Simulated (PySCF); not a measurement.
Ionisation energy of Bh⁹⁶⁺ by level of theory

Bh⁹⁶⁺ [Ne] 3s1 [3s1/2^1, M_J = 1/2] → Bh⁹⁷⁺ [Ne], as a difference of total energies. Calculation: PySCF 2.14, in an uncontracted even-tempered set (17 s from 47 bohr⁻², ratio 2.4; 15 p from 62 bohr⁻², ratio 2.4; 4 d from 190 bohr⁻², ratio 2.6; 4 f from 290 bohr⁻², ratio 2.6); the two-component X2C-1e Hamiltonian. Correlated levels: 1s2 frozen; the 50 highest virtual spinors dropped. "Screened" scales the spin-orbit matrix elements by Boettger's factors to mimic the two-electron term; Breit and QED terms are absent.

```csv
method,ionisation energy (eV)
GHF (spin-free),18015.1
GMP2 (spin-free),18016.1
GHF (screened spin-orbit),18007.2
GMP2 (screened spin-orbit),18008.2
```

Breit and QED terms and the two-electron picture change are absent.

For comparison: 18000 ± 400 eV (theoretical estimate listed by NIST; NIST Atomic Spectra Database, ionization energies).
